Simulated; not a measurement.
Species: Sg4+. Configuration: [Rn] 5f14 6d2.

All-electron calculation, scalar-relativistic Kohn-Sham, XLYP, spin-polarised, spherical densities, finite nucleus; open shells are filled with parallel spins first (spin-orbit coupling, left out, can overturn this in heavy ions); Fermi nuclear charge, rms radius 5.97 fm (estimated from 0.836 A^(1/3) + 0.57 fm). Program: a radial shooting solver on a logarithmic mesh with Libxc functionals.

Energy parts (eV):
part                       energy
total                 -1100823.91
kinetic                1394655.49
electron-nucleus      -2873776.16
Hartree                 395062.97
exchange-correlation    -16766.21

Orbitals (lengths in bohr, moments of r in powers of bohr):
| orbital | occ. | eigenvalue (eV) | <r> | <r^2> | <1/r> |
|---|---|---|---|---|---|
| 1s down | 1 | -165762.8 | 0.01087 | 0.0001702 | 163.2 |
| 1s up | 1 | -165762.8 | 0.01087 | 0.0001702 | 163.2 |
| 2s up | 1 | -32890.29 | 0.04558 | 0.002492 | 38.56 |
| 2s down | 1 | -32890.23 | 0.04558 | 0.002492 | 38.56 |
| 2p up | 3 | -25646.85 | 0.04465 | 0.002455 | 29.09 |
| 2p down | 3 | -25646.80 | 0.04465 | 0.002455 | 29.09 |
| 3s up | 1 | -8700.095 | 0.1183 | 0.01609 | 13.93 |
| 3s down | 1 | -8700.079 | 0.1183 | 0.01609 | 13.93 |
| 3p up | 3 | -6749.617 | 0.1262 | 0.01853 | 11.35 |
| 3p down | 3 | -6749.601 | 0.1262 | 0.01853 | 11.35 |
| 3d up | 5 | -5421.270 | 0.1159 | 0.01569 | 10.31 |
| 3d down | 5 | -5421.234 | 0.1159 | 0.01569 | 10.31 |
| 4s up | 1 | -2429.150 | 0.2530 | 0.07227 | 6.108 |
| 4s down | 1 | -2429.106 | 0.2530 | 0.07227 | 6.108 |
| 4p up | 3 | -1796.284 | 0.2796 | 0.08872 | 5.115 |
| 4p down | 3 | -1796.245 | 0.2796 | 0.08872 | 5.115 |
| 4d up | 5 | -1290.115 | 0.2886 | 0.09569 | 4.596 |
| 4d down | 5 | -1290.068 | 0.2886 | 0.09568 | 4.596 |
| 4f up | 7 | -798.6250 | 0.2762 | 0.08819 | 4.250 |
| 4f down | 7 | -798.5806 | 0.2762 | 0.08818 | 4.250 |
| 5s up | 1 | -619.6898 | 0.5058 | 0.2860 | 2.865 |
| 5s down | 1 | -619.5798 | 0.5058 | 0.2860 | 2.865 |
| 5p up | 3 | -412.7816 | 0.5793 | 0.3766 | 2.390 |
| 5p down | 3 | -412.6880 | 0.5793 | 0.3766 | 2.390 |
| 5d up | 5 | -233.9657 | 0.6615 | 0.4963 | 2.023 |
| 5d down | 5 | -233.8738 | 0.6614 | 0.4960 | 2.023 |
| 6s up | 1 | -131.3391 | 1.079 | 1.297 | 1.246 |
| 6s down | 1 | -130.7830 | 1.075 | 1.288 | 1.251 |
| 6p up | 3 | -80.6845 | 1.349 | 2.035 | 0.9621 |
| 6p down | 3 | -79.6377 | 1.343 | 2.021 | 0.9677 |
| 5f up | 7 | -70.3920 | 0.8592 | 0.8730 | 1.524 |
| 5f down | 7 | -70.1149 | 0.8553 | 0.8639 | 1.529 |
| 6d up | 2 | -40.7955 | 1.889 | 4.031 | 0.6669 |
| 6d down | 0 | -39.5428 | 1.906 | 4.117 | 0.6626 |

The highest occupied level is 6d up at -40.795 eV. Spin moment in Bohr magnetons: 2.

Cost: the run behind this took 0.71 s of wall time on one thread (processor not recorded).
